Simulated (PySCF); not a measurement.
PySCF input (M06-2X/def2-TZVPD):

```python
from pyscf import gto, scf, dft

mol = gto.M(
    atom='''
    C    -1.70247716    0.40861166    0.05612660
    C    -1.14551551   -0.58957546    0.75642688
    C     0.37163249   -0.79889547    0.57771698
    C     1.10020115    0.10325037   -0.34161312
    N     1.54147121    0.87314363   -1.08420951
    H    -2.77364825    0.60733457    0.13996225
    H    -1.17850729    1.09109328   -0.63303167
    H     0.55616880   -1.82331349    0.23617418
    H     0.86264248   -0.72746638    1.55441779
    ''',
    basis='def2-tzvpd',
    charge=-1,
    spin=0,
    verbose=4,
)

mf = dft.RKS(mol, xc='m062x').density_fit(auxbasis='def2-universal-jkfit')
mf.grids.level = 4
mf.conv_tol = 1e-9
mf.max_cycle = 100
mf.max_memory = 1500
mf.kernel()
if not mf.converged:
    mf = mf.newton()
    mf.kernel(mf.make_rdm1())
mf.analyze()
```

Output:

```
PySCF version 2.14.0

[INPUT] verbose = 4
[INPUT] num. atoms = 9
[INPUT] num. electrons = 36
[INPUT] charge = -1
[INPUT] spin (= nelec alpha-beta = 2S) = 0
[INPUT] symmetry False subgroup None
[INPUT] Mole.unit = angstrom
[INPUT] Symbol           X                Y                Z      unit          X                Y                Z       unit  Magmom
[INPUT]  1 C     -1.702477160000   0.408611660000   0.056126600000 AA   -3.217215565727   0.772164128704   0.106063902303 Bohr   0.0
[INPUT]  2 C     -1.145515510000  -0.589575460000   0.756426880000 AA   -2.164710585341  -1.114136149164   1.429439636459 Bohr   0.0
[INPUT]  3 C      0.371632490000  -0.798895470000   0.577716980000 AA    0.702283625090  -1.509693640456   1.091726869711 Bohr   0.0
[INPUT]  4 C      1.100201150000   0.103250370000  -0.341613120000 AA    2.079078855432   0.195114921560  -0.645555237358 Bohr   0.0
[INPUT]  5 N      1.541471210000   0.873143630000  -1.084209510000 AA    2.912958415802   1.650002328109  -2.048859035549 Bohr   0.0
[INPUT]  6 H     -2.773648250000   0.607334570000   0.139962250000 AA   -5.241435558379   1.147696003280   0.264490320278 Bohr   0.0
[INPUT]  7 H     -1.178507290000   1.091093280000  -0.633031670000 AA   -2.227056013903   2.061867475553  -1.196256484476 Bohr   0.0
[INPUT]  8 H      0.556168800000  -1.823313490000   0.236174180000 AA    1.051006711028  -3.445563135325   0.446304517894 Bohr   0.0
[INPUT]  9 H      0.862642480000  -0.727466380000   1.554417790000 AA    1.630158030616  -1.374712223029   2.937423906252 Bohr   0.0

nuclear repulsion = 133.846065403161
number of shells = 85
number of NR pGTOs = 304
number of NR cGTOs = 221
basis = def2-tzvpd
ecp = {}

******** <class 'pyscf.df.df_jk.DFRKS'> ********
method = DFRKS
initial guess = minao
damping factor = 0
level_shift factor = 0
DIIS = <class 'pyscf.scf.diis.CDIIS'>
diis_start_cycle = 1
diis_space = 8
diis_damp = 0
SCF conv_tol = 1e-09
SCF conv_tol_grad = None
SCF max_cycles = 100
direct_scf = False
XC library pyscf.dft.libxc version 7.1.2
    S. Lehtola, C. Steigemann, M. J. T. Oliveira, and M. A. L. Marques,  SoftwareX 7, 1–5 (2018)
XC functionals = m062x
    Y. Zhao and D. G. Truhlar,  Theor. Chem. Acc. 120, 215 (2008)
    Y. Zhao and D. G. Truhlar,  Theor. Chem. Acc. 120, 215 (2008)
radial grids:
    Treutler-Ahlrichs [JCP 102, 346 (1995); DOI:10.1063/1.469408] (M4) radial grids

becke partition: Becke, JCP 88, 2547 (1988); DOI:10.1063/1.454033
pruning grids: <function nwchem_prune>
grids dens level: 4
symmetrized grids: False
atomic radii adjust function: <function treutler_atomic_radii_adjust>
small_rho_cutoff = 0
Set gradient conv threshold to 3.16228e-05
Initial guess from minao.
tot grids = 205144
******** <class 'pyscf.df.df.DF'> ********
auxbasis = def2-universal-jkfit
init E= -209.991434884532
[...]
cycle= 11 E= -209.500422839082  delta_E= -9.1e-10  |g|= 1.37e-05  |ddm|= 0.000408
  HOMO = -0.0409693870484844  LUMO = 0.150186227914851  gap/eV = 5.20161
Extra cycle  E= -209.500422839148  delta_E= -6.65e-11  |g|= 1.39e-05  |ddm|= 0.000165
converged SCF energy = -209.500422839148
**** SCF Summaries ****
Total Energy =                        -209.500422839148058
Nuclear Repulsion Energy =             133.846065403161134
One-electron Energy =                 -553.228733823717675
Two-electron Energy =                  209.882245581408512
Two-electron Coulomb Energy =          239.976703251841798
DFT Exchange-Correlation Energy =      -30.094457670433279
HOMO-LUMO gap [eV] =                     5.201609228657801
**** MO energy ****
MO #1   energy= -14.5823751864488  occ= 2
MO #2   energy= -10.4099743569256  occ= 2
MO #3   energy= -10.3966925552081  occ= 2
MO #4   energy= -10.3176988210071  occ= 2
MO #5   energy= -10.3105010519244  occ= 2
MO #6   energy= -0.847653022403122 occ= 2
MO #7   energy= -0.698869994750503 occ= 2
MO #8   energy= -0.597783563801542 occ= 2
MO #9   energy= -0.426186342773377 occ= 2
MO #10  energy= -0.381324058429989 occ= 2
MO #11  energy= -0.347724280132809 occ= 2
MO #12  energy= -0.311685508277072 occ= 2
MO #13  energy= -0.282521628963393 occ= 2
MO #14  energy= -0.24365867776197  occ= 2
MO #15  energy= -0.230901396631633 occ= 2
MO #16  energy= -0.211679554770722 occ= 2
MO #17  energy= -0.10505765541452  occ= 2
MO #18  energy= -0.0409693870484844 occ= 2
MO #19  energy= 0.150186227914851  occ= 0
MO #20  energy= 0.173062362269542  occ= 0
MO #21  energy= 0.186613759435567  occ= 0
MO #22  energy= 0.204936506412119  occ= 0
MO #23  energy= 0.217476749017269  occ= 0
MO #24  energy= 0.239099830496958  occ= 0
MO #25  energy= 0.240417049303759  occ= 0
MO #26  energy= 0.248813534274151  occ= 0
MO #27  energy= 0.25526837332411   occ= 0
MO #28  energy= 0.259026620040903  occ= 0
MO #29  energy= 0.28948094651798   occ= 0
MO #30  energy= 0.307575766575984  occ= 0
MO #31  energy= 0.316003521273317  occ= 0
MO #32  energy= 0.33116146330046   occ= 0
MO #33  energy= 0.336902787265236  occ= 0
MO #34  energy= 0.336995727828986  occ= 0
MO #35  energy= 0.345396417987155  occ= 0
MO #36  energy= 0.3481548571454    occ= 0
MO #37  energy= 0.382766653882949  occ= 0
MO #38  energy= 0.386916935931995  occ= 0
MO #39  energy= 0.392715796325087  occ= 0
MO #40  energy= 0.400994410606096  occ= 0
MO #41  energy= 0.41013527388039   occ= 0
MO #42  energy= 0.417280863040491  occ= 0
MO #43  energy= 0.432674063138628  occ= 0
MO #44  energy= 0.436304424838096  occ= 0
MO #45  energy= 0.442139544110162  occ= 0
MO #46  energy= 0.451965867534057  occ= 0
MO #47  energy= 0.462517173413134  occ= 0
MO #48  energy= 0.466873560673046  occ= 0
MO #49  energy= 0.48318871898453   occ= 0
MO #50  energy= 0.485339884882904  occ= 0
MO #51  energy= 0.491123050945225  occ= 0
MO #52  energy= 0.504021879638566  occ= 0
MO #53  energy= 0.511495354170389  occ= 0
MO #54  energy= 0.534264570086715  occ= 0
MO #55  energy= 0.535753292614676  occ= 0
MO #56  energy= 0.542968635073396  occ= 0
MO #57  energy= 0.551075182177472  occ= 0
MO #58  energy= 0.567688490364114  occ= 0
MO #59  energy= 0.581751784861315  occ= 0
MO #60  energy= 0.598913851733204  occ= 0
MO #61  energy= 0.615380183241196  occ= 0
MO #62  energy= 0.621285719937168  occ= 0
MO #63  energy= 0.625163781700122  occ= 0
MO #64  energy= 0.63189428775062   occ= 0
MO #65  energy= 0.642462839530755  occ= 0
MO #66  energy= 0.65624999337946   occ= 0
MO #67  energy= 0.667676976548773  occ= 0
MO #68  energy= 0.689553975132534  occ= 0
MO #69  energy= 0.696953585591514  occ= 0
MO #70  energy= 0.708259029204658  occ= 0
MO #71  energy= 0.721985754484528  occ= 0
MO #72  energy= 0.724971041946675  occ= 0
MO #73  energy= 0.737946099766401  occ= 0
MO #74  energy= 0.753856912545866  occ= 0
MO #75  energy= 0.756764528533744  occ= 0
MO #76  energy= 0.784609951642398  occ= 0
MO #77  energy= 0.789418418027388  occ= 0
MO #78  energy= 0.791830295949045  occ= 0
MO #79  energy= 0.805599115304714  occ= 0
MO #80  energy= 0.828631917629099  occ= 0
MO #81  energy= 0.830519525647634  occ= 0
MO #82  energy= 0.861293915872881  occ= 0
MO #83  energy= 0.87368503158271   occ= 0
MO #84  energy= 0.884367805118021  occ= 0
MO #85  energy= 0.884631560902475  occ= 0
MO #86  energy= 0.90798025392969   occ= 0
MO #87  energy= 0.921699772966474  occ= 0
MO #88  energy= 0.930300971052718  occ= 0
MO #89  energy= 0.95007098366485   occ= 0
MO #90  energy= 0.96660686533944   occ= 0
MO #91  energy= 0.978869624692878  occ= 0
MO #92  energy= 1.04976159654892   occ= 0
MO #93  energy= 1.05591220253388   occ= 0
MO #94  energy= 1.06994821999092   occ= 0
MO #95  energy= 1.09346391591158   occ= 0
MO #96  energy= 1.1028703513025    occ= 0
MO #97  energy= 1.12379427323221   occ= 0
MO #98  energy= 1.15689500933452   occ= 0
MO #99  energy= 1.17739139655279   occ= 0
MO #100 energy= 1.17763319999331   occ= 0
MO #101 energy= 1.20071527116523   occ= 0
MO #102 energy= 1.29400226492933   occ= 0
MO #103 energy= 1.32142613458789   occ= 0
MO #104 energy= 1.33919764377374   occ= 0
MO #105 energy= 1.41168180887029   occ= 0
MO #106 energy= 1.41228256337803   occ= 0
MO #107 energy= 1.42903077988953   occ= 0
[...]
```

It need not be the lowest isomer of its formula. Whether it binds its extra electron was not tested at this geometry.
